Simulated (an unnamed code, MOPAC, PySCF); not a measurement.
Potential energy curve for SMILES N[SiH3] (H5NSi). The Si1–N5 bond (Si1 also carries H, H, H; N5 carries H, H) is stretched with both fragments frozen at the PBE0/def2-TZVP optimised geometry.

- UKS-TPSSh = unrestricted TPSSh/cc-pVDZ run with PySCF
- PM6, restricted, heats of formation (MOPAC)
- UKS-PBE = unrestricted PBE/cc-pVDZ (unnamed code)

Energies are in kcal/mol, each relative to the lowest point of its own curve near equilibrium.

```tsv
R / Å	UKS-TPSSh	PM6	UKS-PBE
1.37	84.7	65.4	86.3
1.47	37.9	[?]	39.2
1.55	16.6	15.9	17.6
1.63	5.1	5.2	5.7
1.69	1.1	1.1	1.4
1.72	0.2	0.2	[?]
1.76	0.0	0.0	0.0
1.83	1.8	2.0	1.4
1.89	[?]	5.5	4.3
1.98	11.5	13.0	10.4
2.14	26.5	29.4	24.6
2.32	44.8	48.8	42.0
2.61	72.1	77.6	67.7
2.86	86.6	98.3	83.7
3.08	91.8	113.1	91.3
3.43	94.8	[?]	96.8
3.83	96.1	145.2	99.2
4.26	96.8	[?]	100.4
4.61	97.1	160.8	100.9
5.21	97.4	167.5	101.2
6.05	97.5	[?]	101.4
```

### Question
Complete the blanks.

### Answer

- 1.47, PM6: 33.5
- 1.72, UKS-PBE: 0.4
- 1.89, UKS-TPSSh: 4.9
- 3.43, PM6: 131.2
- 4.26, PM6: 155.2
- 6.05, PM6: 173.6

The unrestricted determinant behind UKS-TPSSh, UKS-PBE is spin-contaminated at 2.86 to 6.05 Å (<S²> up to 1.0, against 0.00 for a pure singlet). The restricted form behind PM6 keeps the bonding electrons paired and can't separate into open-shell fragments.
